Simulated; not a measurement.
Polarisabilities and homonuclear dispersion coefficients (atomic units). Level of theory: scalar-relativistic Kohn-Sham, LB94 model potential, spin-polarised, spherical densities, finite nucleus; open shells are filled with parallel spins first (spin-orbit coupling, left out, can overturn this in heavy ions); Fermi nuclear charge, rms radius of each element as measured or else 0.836 A^(1/3) + 0.57 fm (a radial shooting solver on a logarithmic mesh with Libxc functionals). Response by self-consistent Sternheimer equations with the Hartree and adiabatic LDA kernel, the relativistic mass of each level held fixed and spin-orbit coupling left out. For heavy and open-shell atoms this level of theory can miss by tens of per cent. "Uncoupled" leaves out the induced potential. Quadrupole and octupole values are given only where no p, d or f shell is open.

species,configuration,alpha1 (bohr^3),"alpha1, uncoupled",alpha2 (bohr^5),alpha3 (bohr^7),C6,C8,recommended alpha1
Es,[Rn] 5f11 7s2,83.33,147.8,-,-,1052,-,118 +/- 20
Ba2+,[Xe],10.74,18.21,47.06,391.8,78.96,1853,-
Ga,[Ar] 3d10 4s2 4p1,42.20,58.93,-,-,313.6,-,50 +/- 3
Tc,[Kr] 4d5 5s2,61.00,118.8,-,-,639.7,-,79 +/- 10
Au,[Xe] 4f14 5d10 6s1,27.84,52.50,239.7,2556,247.2,8311,36 +/- 3
Cu,[Ar] 3d10 4s1,29.20,42.96,208.4,2738,162.5,6158,46.5 +/- 0.5
Rh,[Kr] 4d8 5s1,39.89,67.33,-,-,325.4,-,66 +/- 10
Ag2+,[Kr] 4d9,5.902,9.055,-,-,30.72,-,-
Sn3+,[Kr] 4d10 5s1,7.862,12.32,19.15,103.2,31.85,464.3,-

Recommended values: Schwerdtfeger and Nagle, table of static dipole polarisabilities (2023 update), measured or computed.

Timing: 9 timed runs behind this needed 0.7 to 4.8 s of wall time each (median 1.1 s), on one thread (processor not recorded).
